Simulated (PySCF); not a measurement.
NMR data simulated for an unnamed compound:

¹H NMR (500 MHz, computed): δ 3.79 (m, 1H), 3.48 (m, 1H), 1.60 (m, 1H), 1.13 (m, 2H), 1.09 (m, 1H), 1.04 (m, 1H), 0.76 (m, 1H), 0.69 (m, 1H), 0.51 (m, 1H), 0.51 (m, 1H), 0.39 (m, 1H), 0.34 (br s, 2H).

¹³C{¹H} NMR (computed): δ 38.9 (CH2), 28.8 (CH2), 18.9 (CH2), 12.3 (CH2), 10.2 (C).

[PySCF: structure optimised with GFN2-xTB; shieldings: GIAO PBE0/pcSseg-1; non-relativistic; gas phase; single conformer; rapidly exchanging positions averaged]

Shifts are taken against calculated references (same method and geometry level): ¹H (σ = 31.72 ppm), ¹³C (σ = 186.93 ppm) vs TMS.

**Question.** Which of these does the molecule contain: an NH or NH2 group, a three-membered ring, an N-methyl group, a Si–H bond, a vinyl group CH=CH2, a tert-butyl group?

**Answer.** 
- An NH or NH2 group: yes (δH 0.34 (br s)).
- A three-membered ring: yes.
- An N-methyl group: no.
- A Si–H bond: yes (δH 3.79 (m), 3.48 (m)).
- A vinyl group CH=CH2: no.
- A tert-butyl group: no.

The data belong to SMILES N[Si@]1(P)CCC2(CC2)[SiH2]1, C5H14NPSi2; they needn't prove each group on their own.

Carbon signals by region: 5 below 50 ppm.

OH and NH positions are those of a molecule without intermolecular hydrogen bonds; in solution they move with solvent, concentration and temperature, and exchange usually removes their couplings. Splittings by ³¹P in the carbon and heteronuclear signals aren't shown, as no couplings were computed. Shifts are as computed. Against solution values, carbons near 30 ppm lie about +3 ppm off and those near 130 ppm about +5 ppm. Of 1211 compounds with measured shifts, 218 miss one by over three times the rms of a fit or turn the order of signals round; such compounds aren't used in these exercises. No couplings were computed; multiplicities are counted from neighbouring protons, with m where these are inequivalent, close in shift, in a saturated or five-membered ring or joined by F or P, and br s for small geminal =CH2 splittings.

The PBE0/pcSseg-1 NMR shielding run behind this (23 atoms in its input) needed 58 s (wall time) on one thread of Intel Xeon 6975P-C, with a peak memory of 1.1 GiB. The host was shared with other jobs.
